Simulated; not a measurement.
Results of a calculation; reference values are marked as such.
Ar, 18 electrons, occupied as [Ar].

Code: a radial shooting solver on a logarithmic mesh with Libxc functionals. Model: scalar-relativistic Kohn-Sham, PBE, spin-polarised, spherical densities, finite nucleus; Fermi nuclear charge, rms radius 3.4274 fm.

Energy parts (hartree):
| part | energy |
|---|---|
| total | -529.22919 |
| kinetic | 531.98699 |
| electron-nucleus | -1262.76160 |
| Hartree | 232.36051 |
| exchange-correlation | -30.81509 |

Orbitals (lengths in bohr, moments of r in powers of bohr; r(90%) holds 90 % of the orbital's charge):
| orbital | occ. | eigenvalue (hartree) | <r^2> | r(90%) |
|---|---|---|---|---|
| 1s | 2 | -114.6707 | 0.009889 | 0.153 |
| 2s | 2 | -10.91418 | 0.2035 | 0.646 |
| 2p | 6 | -8.44816 | 0.1764 | 0.624 |
| 3s | 2 | -0.89253 | 2.303 | 2.14 |
| 3p | 6 | -0.37741 | 3.346 | 2.65 |

The highest occupied level is 3p at -10.270 eV. The electron density at the nucleus is 4353 e/bohr^3 (large components only). Summed over all electrons, <r^2> = 26.17 bohr^2, which gives a Langevin (diamagnetic) susceptibility term of -20.7 x 10^-6 cm^3/mol. For comparison, the ionisation energy in NIST's Atomic Spectra Database is 15.760 eV (measured). In exact Kohn-Sham theory the highest level is minus the ionisation energy, but local and semilocal functionals leave it too shallow, through self-interaction and a potential that decays too fast; potentials with the right tail come closer.

The calculation behind this took 0.14 s on one thread (processor not recorded).
